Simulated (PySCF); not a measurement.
All of these have the formula C6H7NOS. Theory: PySCF, TDDFT PBE0/def2-SVPD, vertical, gas phase, core orbitals frozen in the response. Geometries: GFN2-xTB; one conformer of each isolated species. Triplets are in the Tamm–Dancoff approximation.

A. `[C@@H]1(C[S@](=O)C=CC1)C#N`
B. `C1CC[S@@](=O)C=C1C#N`
C. `C=CCOc1ccns1`

Lowest singlet levels (six at most, fewer where fewer were computed) with oscillator strengths:

1. 5.46 eV (f 0.047); 5.55 eV (f 0.102); 5.73 eV (f 0.008); 5.82 eV (f 0.002); 6.00 eV (f 0.090); 6.17 eV (f 0.001); T1 3.83 eV
2. 4.54 eV (f 0.002); 5.54 eV (f 0.011); 5.93 eV (f 0.041); 6.44 eV (f 0.013); 6.71 eV (f 0.167); 6.86 eV (f 0.028); T1 4.08 eV
3. 3.97 eV (f 0.032); 4.96 eV (f 0.034); 5.75 eV (f 0.035); 6.08 eV (f 0.252); 6.16 eV (f 0.004); 6.27 eV (f 0.001); T1 3.34 eV

**Question.** Match each spectrum to its molecule.

**Answer.** 1 = C, 2 = A, 3 = B.
- A: S1 at 4.54 eV, HOMO→LUMO (98%); Löwdin shares by element: HOMO oxygen 51%, sulfur 28%, carbon 12% or more; LUMO carbon 55% or more, sulfur 17%, oxygen 6% (atoms not listed hold the other 21%); HOMO -7.32 and LUMO -1.33 eV.
- B: S1 at 3.97 eV, HOMO→LUMO (96%); Löwdin shares by element: HOMO oxygen 46%, sulfur 29%, carbon 14% or more; LUMO carbon 61% or more, nitrogen 13% (atoms not listed hold the other 25%); HOMO -7.22 and LUMO -2.09 eV.
- C: S1 at 5.46 eV, HOMO→LUMO+1 (53%), HOMO→LUMO (31%), HOMO→LUMO+2 (13%); Löwdin shares by element: HOMO carbon 29% or more, nitrogen 23%, oxygen 21% (atoms not listed hold the other 28%); LUMO carbon 35% or more, sulfur 21%, nitrogen 19% (atoms not listed hold the other 25%); HOMO -6.95 and LUMO -0.65 eV.

Run times: 3 timed runs behind this (TDDFT PBE0/def2-SVPD; inputs of 16 atoms) took 31 to 63 s of wall time each, on one thread of various AMD EPYC, Arm Neoverse and Intel Xeon processors. The hosts were shared with other jobs.
